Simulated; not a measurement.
`[BH2][Al]([CH3])[NH2]` + `[AlH3]` → `[CH3][Al]([NH2])[AlH2]` + BH₃  (formal exchange of groups at the Al–B bond)

Program: an electronic-structure code. Geometries: PBE0-D4/def2-TZVP. ΔE: electronic, gas phase. CBS: MP2 limit from def2 TZ/QZ plus the TZ coupled-cluster correction, frozen cores. This one scheme is used for every species. Functionals use def2-TZVPP. B3LYP here is the variant with VWN-RPA as its local correlation; programs differ in this. Each species was taken in one conformer, which may not be the lowest.

| level | ΔE (kcal/mol) |
| --- | --- |
| B3LYP-D4 | -7.4 |
| PBE-QIDH | -8.3 |
| r2SCANh | -7.7 |
| RPA@PBE/def2-TZVPP | -8.1 |

(1) What does CCSD(T)/CBS give? (Estimate.)

(2) What do rigid-rotor, harmonic-oscillator terms from PBE0-D4/def2-TZVP frequencies (298.15 K, 1 bar) make of the CCSD(T)/CBS value? (Estimate.)

Largest T1 diagnostic among the species: 0.011.

Answers

(1) The program gave: -7.9 kcal/mol. The listed levels differ from it by 0.5, -0.4, 0.2, -0.2 kcal/mol.

(2) The program gave: ΔZPE = +1.2 kcal/mol, ΔH = -6.4 kcal/mol, ΔS = 10 J/(mol·K), ΔG = -7.1 kcal/mol. Modes under 50 cm⁻¹ make the entropy rough.

Leaving LDA and LC-ωPBE aside and taking each functional with its dispersion term where it has one, the values, not all of them listed here, spread over 3.9 kcal/mol, from PBE-D4 to B97M-V. LDA lies +0.7 kcal/mol from PBE without D4. At CCSD(T), def2-SVP lies +1.7 kcal/mol from the extrapolated value and def2-TZVPP −0.2 kcal/mol.

CCSD(T)/CBS has its own doubt, a few kJ/mol and more with outer-core shells, so smaller differences from it don't rank the levels.

Wall-clock times of runs on species here (4 to 11 atoms): PBE0-D4/def2-TZVPP single point (4 runs), 0.35 to 3.5 s each; B3LYP-D4/def2-TZVPP single point (4 runs), 0.5 to 6 s each; B97M-V/def2-TZVPP single point (4 runs), 1 to 11 s each; CCSD(T)/def2-TZVPP single point (4 runs), 0.85 s to 6.6 min each. They ran on 2 threads of Arm Neoverse V2 or Intel Xeon Platinum 8375C (where recorded). Some hosts were shared with other jobs. The program was a development build.
